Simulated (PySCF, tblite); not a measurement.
Isomers of [C6H11NO]+ (charge +1 and doublet state). Level: GFN2-xTB in tblite, geometry and Hessian alike; calculated harmonic values, unscaled, isolated species. This tight-binding method is rough: wavenumbers can miss measured ones by several per cent, in bad cases by 10 to 20. One conformer each. Open shells enter through the occupations alone, without spin polarisation, and single modes of such species can be off by tens of per cent.

Electronic energies: B3LYP/pcH-1 single points on the GFN2-xTB geometries (PySCF, gas phase).

| SMILES | electronic energy, lowest = 0 (kcal/mol) |
| --- | --- |
| [CH2+][CH]C(C)(C)NC=O | 31.9 |
| C[C+](C)[CH]CNC=O | 0.0 |
| [CH2+][CH]C(=O)N(C)CC | 20.6 |

Task: How do GFN2-xTB zero-point energies change the relative energies?

Result: 
```json
{"SMILES": "C[C+](C)[CH]CNC=O", "ZPE (kcal/mol)": "99.5", "of it from modes above 1550 cm⁻¹": "50.1", "electronic (kcal/mol)": "0.0", "with ZPE, lowest = 0 (kcal/mol)": "0.0", "lowest mode (cm⁻¹)": "40", "rings": "0"}
{"SMILES": "[CH2+][CH]C(=O)N(C)CC", "ZPE (kcal/mol)": "98.0", "of it from modes above 1550 cm⁻¹": "52.1", "electronic (kcal/mol)": "20.6", "with ZPE, lowest = 0 (kcal/mol)": "19.1", "lowest mode (cm⁻¹)": "53", "rings": "0"}
{"SMILES": "[CH2+][CH]C(C)(C)NC=O", "ZPE (kcal/mol)": "97.9", "of it from modes above 1550 cm⁻¹": "52.2", "electronic (kcal/mol)": "31.9", "with ZPE, lowest = 0 (kcal/mol)": "30.3", "lowest mode (cm⁻¹)": "77", "rings": "0"}
```

The zero-point energies span 1.6 kcal/mol, from `[CH2+][CH]C(C)(C)NC=O` to `C[C+](C)[CH]CNC=O`. The order is unchanged.

Task: And how do the electronic energies of GFN2-xTB itself compare?

Result: `C[C+](C)[CH]CNC=O` 0.0; `[CH2+][CH]C(=O)N(C)CC` 18.0; `[CH2+][CH]C(C)(C)NC=O` 24.6 kcal/mol, lowest = 0. Against the energies above, taken from the same isomer `C[C+](C)[CH]CNC=O`, the largest difference is 7.3 kcal/mol.

Task: What do entropy and thermal enthalpy add at 298.15 K and 1 bar (rigid rotor, harmonic oscillator, one conformer each)?

Result: 
| SMILES | point group | symmetry number | S (cal/(mol K)) | H − H(0) (kcal/mol) | ZPE + H − H(0) − TS (kcal/mol) |
| --- | --- | --- | --- | --- | --- |
| C[C+](C)[CH]CNC=O | C1 | 1 | 98.1 | 6.64 | 76.9 |
| [CH2+][CH]C(=O)N(C)CC | C1 | 1 | 98.5 | 6.83 | 75.5 |
| [CH2+][CH]C(C)(C)NC=O | C1 | 1 | 93.3 | 6.43 | 76.5 |

S holds R ln(2S + 1) for the spin.

Wall times with 19 atoms in the input: PySCF (3 runs), 99 s to 1.8 min each. They ran on one thread of Arm Neoverse V1 or Intel Xeon Platinum 8259CL. The hosts were shared, so the times are rough.
